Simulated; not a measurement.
Polarisabilities and homonuclear dispersion coefficients (atomic units). Code: a radial shooting solver on a logarithmic mesh with Libxc functionals. Model: scalar-relativistic Kohn-Sham, LDA (Slater exchange, Perdew-Wang correlation), spin-polarised, spherical densities, finite nucleus; open shells are filled with parallel spins first (spin-orbit coupling, left out, can overturn this in heavy ions); Fermi nuclear charge, rms radius of each element as measured or else 0.836 A^(1/3) + 0.57 fm. Response by self-consistent Sternheimer equations with the Hartree and adiabatic LDA kernel, the relativistic mass of each level held fixed and spin-orbit coupling left out. For heavy and open-shell atoms this level of theory can miss by tens of per cent. "Uncoupled" leaves out the induced potential. Quadrupole and octupole values are given only where no p, d or f shell is open.

[
 {"species": "Bh", "configuration": "[Rn] 5f14 6d5 7s2", "alpha1 (bohr^3)": "51.93", "alpha1, uncoupled": "108.3", "alpha2 (bohr^5)": "-", "alpha3 (bohr^7)": "-", "C6": "663.9", "C8": "-", "recommended alpha1": "38 +/- 4"},
 {"species": "Gd+", "configuration": "[Xe] 4f7 5d1 6s1", "alpha1 (bohr^3)": "63.95", "alpha1, uncoupled": "95.49", "alpha2 (bohr^5)": "-", "alpha3 (bohr^7)": "-", "C6": "582.3", "C8": "-", "recommended alpha1": "-"},
 {"species": "Fr", "configuration": "[Rn] 7s1", "alpha1 (bohr^3)": "288.0", "alpha1, uncoupled": "346.6", "alpha2 (bohr^5)": "9538", "alpha3 (bohr^7)": "307000", "C6": "4611", "C8": "768500", "recommended alpha1": "317.8 +/- 2.4"},
 {"species": "Cl+", "configuration": "[Ne] 3s2 3p4", "alpha1 (bohr^3)": "8.840", "alpha1, uncoupled": "13.97", "alpha2 (bohr^5)": "-", "alpha3 (bohr^7)": "-", "C6": "41.90", "C8": "-", "recommended alpha1": "-"},
 {"species": "U", "configuration": "[Rn] 5f3 6d1 7s2", "alpha1 (bohr^3)": "145.8", "alpha1, uncoupled": "294.5", "alpha2 (bohr^5)": "-", "alpha3 (bohr^7)": "-", "C6": "-", "C8": "-", "recommended alpha1": "129 +/- 17"},
 {"species": "I3+", "configuration": "[Kr] 4d10 5s2 5p2", "alpha1 (bohr^3)": "9.848", "alpha1, uncoupled": "16.88", "alpha2 (bohr^5)": "-", "alpha3 (bohr^7)": "-", "C6": "55.85", "C8": "-", "recommended alpha1": "-"},
 {"species": "S3+", "configuration": "[Ne] 3s2 3p1", "alpha1 (bohr^3)": "5.228", "alpha1, uncoupled": "8.858", "alpha2 (bohr^5)": "-", "alpha3 (bohr^7)": "-", "C6": "13.74", "C8": "-", "recommended alpha1": "-"},
 {"species": "I", "configuration": "[Kr] 4d10 5s2 5p5", "alpha1 (bohr^3)": "34.12", "alpha1, uncoupled": "55.19", "alpha2 (bohr^5)": "-", "alpha3 (bohr^7)": "-", "C6": "370.8", "C8": "-", "recommended alpha1": "32.9 +/- 1.3"},
 {"species": "Pa+", "configuration": "[Rn] 5f2 7s2", "alpha1 (bohr^3)": "82.67", "alpha1, uncoupled": "172.7", "alpha2 (bohr^5)": "-", "alpha3 (bohr^7)": "-", "C6": "1097", "C8": "-", "recommended alpha1": "-"}
]

Recommended values: Schwerdtfeger and Nagle, table of static dipole polarisabilities (2023 update), measured or computed.

Timing: 9 timed runs behind this took 0.34 to 2.4 s of wall time each (median 1.4 s), on one thread (processor not recorded).
